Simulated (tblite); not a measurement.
Species: C₄H₆FPS.
Atom-mapped SMILES: `[F:1][C:2]1=[CH:3][CH2:4][P@@H:5](=[S:6])[CH2:7]1` (hydrogens: H8 on C3; H9, H10 on C4; H11 on P5; H12, H13 on C7)

Cartesian coordinates in Å at the GFN2-xTB level; atoms count from 1:
```
atom  x, y, z in Å
F1    -1.8108   -1.9446    0.4184
C2    -0.8433   -1.0417    0.1931
C3     0.4201   -1.2272    0.5418
C4     1.3530   -0.1114    0.1898
P5     0.2199    1.3135   -0.1617
S6     0.7241    2.6567   -1.4451
C7    -1.2399    0.2246   -0.4977
H8     0.7787   -2.1179    1.0289
H9     2.0622    0.1185    0.9886
H10    1.9308   -0.3349   -0.7148
H11   -0.0739    1.7520    1.1373
H12   -1.3462    0.0795   -1.5790
H13   -2.1790    0.6334   -0.1173
```

All values are computed: GFN2-xTB (tblite) harmonic vibrations without scaling, gas phase. The method is semi-empirical: single wavenumbers can be off by several per cent or more. Modes of hydrogen on phosphorus can be 10 to 20 % off. One conformer, not necessarily the lowest.

Harmonic wavenumbers (cm⁻¹): 58.8, 155.3, 227.1, 257.5, 349.9, 371.7, 440.3, 552.1, 677.9, 687.5, 744.9, 752.3, 775.3, 818.7, 877.0, 896.3, 917.4, 1015.2, 1041.8, 1069.8, 1131.1, 1192.3, 1200.2, 1265.3, 1403.5, 1414.0, 1723.2, 2195.5, 2909.3, 2917.3, 2957.0, 2962.6, 3124.3.

A = 4797, B = 1028, C = 888.6 MHz; mass 135.991 u (most abundant isotopes); point group C1, symmetry number 1.

Task: Zero-point energy?

Result: ½Σν̃ = 19541 cm⁻¹ = 55.87 kcal/mol.

Task: Give the ideal-gas entropy at 200 K and 1 bar in the rigid-rotor, harmonic-oscillator model (classical rotation).

Result: Translation 38.68, rotation 27.49, vibration 10.01: S = 76.2 cal/(mol K).

Task: And Cp and H(200 K) − H(0)?

Result: Cp = 21.05 cal/(mol K), of which vibrations give 13.10 (their classical limit is 33 R = 65.6); H(200 K) − H(0) = 2.76 kcal/mol without the zero-point energy, 1.17 from vibrations.

Task: Which modes carry the vibrational entropy at 200 K?

Result: 58.8 cm⁻¹: 3.71; 155.3 cm⁻¹: 1.87; 227.1 cm⁻¹: 1.22; 257.5 cm⁻¹: 1.02; 349.9 cm⁻¹: 0.61; 371.7 cm⁻¹: 0.54 cal/(mol K); the other 27 give 1.05 together.

Task: Blend soft modes into free rotors: weight 1/[1 + (100 cm⁻¹/ν̃)⁴] for the oscillator and the rest for a rotor with moment μB/(μ + B), μ = h/(8π²ν), B = 10⁻⁴⁴ kg m². What vibrational entropy results?

Result: 9.42 cal/(mol K) in place of 10.01, which changes −T·S at 200 K by +0.12 kcal/mol.

Hindered rotation and anharmonicity are outside this model. Other conformers, if any are populated, would add a mixing term that is left out. The structure is chiral; the term R ln 2 for an equal mix with its mirror image is left out.
